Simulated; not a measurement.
A set of 12 reactions (ligand exchange), with CCSD(T)/CBS values in kJ/mol:

```json
{"reaction": "`C[SiH2]S[SiH3]` + `CC[SeH]` → `CC[Se][SiH2]C` + `[SiH3]S`", "ΔE": "3.3"}
{"reaction": "`[SiH3]Cl` + `[AlH2][SH]` → `[AlH2][S][SiH3]` + HCl", "ΔE": "31.3"}
{"reaction": "`[F][Sn][Cl]` + HBr → `[Cl][Sn][Br]` + H–F", "ΔE": "-44.4"}
{"reaction": "`O[SiH](O)[O][AlH2]` + `CB(N)F` → `CB(F)[NH][AlH2]` + `O[SiH](O)O`", "ΔE": "67.6"}
{"reaction": "`CB(F)[SiH2][AlH2]` + `C[Si](O)(F)F` → `C[Si](F)(F)[O][AlH2]` + `CB(F)[SiH3]`", "ΔE": "-152.5"}
{"reaction": "`F[BH][GeH2][F]` + `OCF` → `FBOCF` + `[F][GeH3]`", "ΔE": "-158.8"}
{"reaction": "`CBBN` + `N[SiH](O)F` → `CBO[SiH](N)F` + `BN`", "ΔE": "-166.6"}
{"reaction": "`F[SiH2]S[SiH2]Cl` + `N[SiH2][SiH3]` → `F[SiH2]N[SiH2][SiH3]` + `S[SiH2]Cl`", "ΔE": "-11.7"}
{"reaction": "`C#C[SiH2]O` + `N=CF` → `O[SiH2]/N=C/F` + `C#C`", "ΔE": "-22.0"}
{"reaction": "`[CH3][GeH2][AlH][Cl]` + `N=C=O` → `O=C=[N][AlH][Cl]` + `[CH3][GeH3]`", "ΔE": "-120.1"}
{"reaction": "`OB(F)F` + NH₃ → `NB(O)F` + H–F", "ΔE": "42.5"}
{"reaction": "`[NH2][GeH2][O]BF` + `O[SiH3]` → `FBO[SiH3]` + `[NH2][GeH2][OH]`", "ΔE": "14.1"}
```

Computed with an electronic-structure code on PBE0-D4/def2-TZVP structures; ΔE is electronic, products minus reactants. CCSD(T)/CBS adds triple-zeta CCSD(T) − MP2 to the extrapolated MP2 energy (def2 sets, frozen cores). This one scheme is used for every species. DFT in def2-TZVPP. B3LYP here is the variant with VWN-RPA as its local correlation; programs differ in this. Elements past krypton have def2 core potentials. For Br, Ge, Se, Sn outer-core shells are correlated without core-valence functions, which leaves a few kJ/mol of doubt a bond. Scalar relativity is left out up to krypton. One conformer a species, not always the lowest. Close contacts that the SMILES don't draw, and that count in the energies: Al···F 2.01 Å in `CB(F)[NH][AlH2]`.

(1) Give the mean, mean absolute and largest difference (level minus CCSD(T)/CBS, kJ/mol) for: PBE-D4, r2SCAN-D4, B3LYP-D4, ωB97X-V, ωB97M-V, B2PLYP, PBE, r2SCAN, B3LYP, MP2/def2-TZVPP, CCSD/def2-TZVPP, HF/def2-QZVPP, SCS-MP2/def2-QZVPP, CCSD/CBS(def2). (Best estimate.)

The largest T1 diagnostic in the set is 0.018, for `N=C=O` (customary mark 0.02).

CCSD(T)/CBS is a level of theory with its own doubt, and the functionals carry their triple-zeta basis error, so these figures describe this set and don't rank the functionals.

## Answers

(1) The calculation gave: 
| level | mean | mean absolute | largest |
| --- | --- | --- | --- |
| PBE-D4 | 7.0 | 7.8 | 27.5 |
| r2SCAN-D4 | 2.5 | 3.0 | 7.4 |
| B3LYP-D4 | 1.1 | 2.9 | 10.8 |
| ωB97X-V | 2.1 | 2.8 | 13.3 |
| ωB97M-V | 0.5 | 3.0 | 8.7 |
| B2PLYP | 0.5 | 5.0 | 9.1 |
| PBE | 7.9 | 7.9 | 27.5 |
| r2SCAN | 2.7 | 3.2 | 7.8 |
| B3LYP | 2.4 | 4.6 | 12.6 |
| MP2/def2-TZVPP | -2.3 | 3.5 | -8.9 |
| CCSD/def2-TZVPP | -0.1 | 3.6 | -5.9 |
| HF/def2-QZVPP | -4.0 | 14.4 | -29.5 |
| SCS-MP2/def2-QZVPP | -2.1 | 4.5 | -13.4 |
| CCSD/CBS(def2) | -0.4 | 1.6 | -4.0 |

Wall-clock times of runs on species here (2 to 15 atoms): PBE-D4/def2-TZVPP single point (47 runs), 0.2 to 6 s each on 2 to 4 threads, plus one NVIDIA H100 GPU for 2 of the runs; B3LYP-D4/def2-TZVPP single point (47 runs), 0.25 to 11 s each on 2 to 4 threads, plus one NVIDIA H100 GPU for 2 of the runs; B97M-V/def2-TZVPP single point (39 runs), 0.45 to 17 s each on 2 to 4 threads; MP2/def2-QZVPP single point (34 runs), 3.7 to 56 s each on 2 to 4 threads, plus one NVIDIA H100 GPU for 3 of the runs; PBE0-D4/def2-TZVP relaxation (47 runs), 0.65 s to 2 min each on 2 to 4 threads, plus one NVIDIA H100 GPU for 3 of the runs; PBE0-D4/def2-TZVP vibrational analysis (38 runs), 1.2 s to 2.9 min each on 2 to 4 threads. They ran on various AMD EPYC, Arm Neoverse and Intel Xeon processors (where recorded). Some hosts and some GPUs were shared, so the times are rough. The program was a development build.
